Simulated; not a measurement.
Dynamic dipole polarisability and lines of the mendelevium ion Md22+, [Xe] 4f14 5d10 6s1. All-electron calculation, scalar-relativistic Kohn-Sham, LDA (Slater exchange, Perdew-Wang correlation), spin-polarised, spherical densities, finite nucleus; open shells are filled with parallel spins first (spin-orbit coupling, left out, can overturn this in heavy ions); Fermi nuclear charge, rms radius of each element as measured or else 0.836 A^(1/3) + 0.57 fm. Program: a radial shooting solver on a logarithmic mesh with Libxc functionals. Time-dependent linear response with the Hartree and adiabatic LDA kernel, continuum included through the Sternheimer equations, no spin-orbit coupling, so fine structure and intercombination lines are absent. Lines are the poles of the dipole polarisability below minus the highest occupied eigenvalue, found on a grid refined at the orbital gaps; the lowest seven at most are given, and weak or close lines can be missed. The first line takes the name of the lowest orbital gap if no other gap lies below it; otherwise a line is named after a gap within 0.6 % of it, if that gap stands alone.

| photon energy (eV) | alpha (bohr^3) |
|---|---|
| 0 | 0.4402 |
| 7.924 | 0.4430 |
| 39.621 | 0.5386 |
| 71.319 | -1.087 |
| 103.02 | 0.2463 |
| 134.71 | 0.4483 |

Lines (eV, oscillator strength): 67.427 (18.39 nm, 6s-6p), f = 1.02; 190.62 (6.504 nm, unassigned), f = 9.47; 211.32 (5.867 nm, unassigned), f = 2.85; 221.54 (5.596 nm, 6s-7p), f = 0.131. Higher lines, where found, are left out when the end of the mesh affects them. Those listed give 93 % of the static polarisability (sum of f/w^2). Orbital energy gaps for comparison: 6s-6p 65.935 eV; 5d-5f 158.56 eV; 5d-5f down 158.91 eV; 5d-6p 207.83 eV; 5d-6p down 209.32 eV.

Run time: the calculation behind this took 22 s of wall time on one thread (processor not recorded).
